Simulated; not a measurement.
1,2-elimination

Start structure (Si₂NH₆F, singlet), relaxed at PBE0-D4/def2-TZVP:

```
atom    x (Å)    y (Å)    z (Å)
 Si1   0.5594   0.6703  -0.1063
  F2   2.0346   0.3552  -0.6716
  N3  -0.5848   1.0194  -1.3147
  H4  -0.9868   0.3014  -1.8941
  H5   0.7057   1.8960   0.7171
 Si6  -0.1478  -1.2273   1.0675
  H7  -0.6372   1.9253  -1.7511
  H8  -1.3201  -0.8881   1.9182
  H9   0.9354  -1.7656   1.9320
 H10  -0.5583  -2.2866   0.1032
```

The step: Si₂NH₆F ([NH2][SiH]([F])[SiH3]) → Si₂NH₅ ([NH][SiH][SiH3]) + HF; bonds formed: F2–H4; bonds broken: Si1–F2, N3–H4. Basis: def2-TZVPP and def2-QZVPP; cores frozen in the correlated methods. Extrapolation: Hartree–Fock as exp(−7.88 √X), correlation as X^−2.97. Energies below are by CCSD(T) at an estimated basis limit (MP2 extrapolated from triple and quadruple zeta, plus CCSD(T) − MP2 in triple zeta).

What are the electronic barrier and the energy of the step, from the start structure to the end structure? (Judge from chemistry; the value comes from the calculation.)

Computed: Barrier 81.24 kcal/mol; step energy 71.49 kcal/mol (uphill); reverse barrier, their difference, 9.75 kcal/mol. Barrier and step energy count from the start structure, the reverse barrier from the end structure.

The saddle point: One imaginary mode of 224i cm⁻¹.
```json
{"pair": "F2–H4", "start (Å)": "3.26", "saddle (Å)": "1.01", "end (Å)": "0.98"}
{"pair": "Si1–F2", "start (Å)": "1.61", "saddle (Å)": "2.31", "end (Å)": "3.16"}
{"pair": "N3–H4", "start (Å)": "1.01", "saddle (Å)": "1.60", "end (Å)": "1.57"}
```

Zero-point energy (harmonic, PBE0-D4): ZPE is 39.43 kcal/mol at the start and 36.39 kcal/mol at the saddle, so the barrier goes from 81.24 to 78.20 kcal/mol.

First-order rate constant out of the start structure at 498 K by transition-state theory, with harmonic vibrational free energies alone and no tunnelling: ΔA‡ = 78.14 kcal/mol, so k = (kB T/h) exp(−ΔA‡/kB T) ≈ 10^-21 s⁻¹ (an order of magnitude at best: rotation, the number of equivalent paths and anharmonicity are left out).

The T1 diagnostic stays at or below 0.017.

Labels in which every atom is bracketed show which atoms are joined, not bond orders.

For scale, one of the runs: CCSD(T)/def2-TZVPP, 230 basis functions (an equivalent command: `dft run in.yaml --threads 4`). The run took 35 s on 4 CPU threads (shared host), with 4.2 GiB of host memory at its peak.
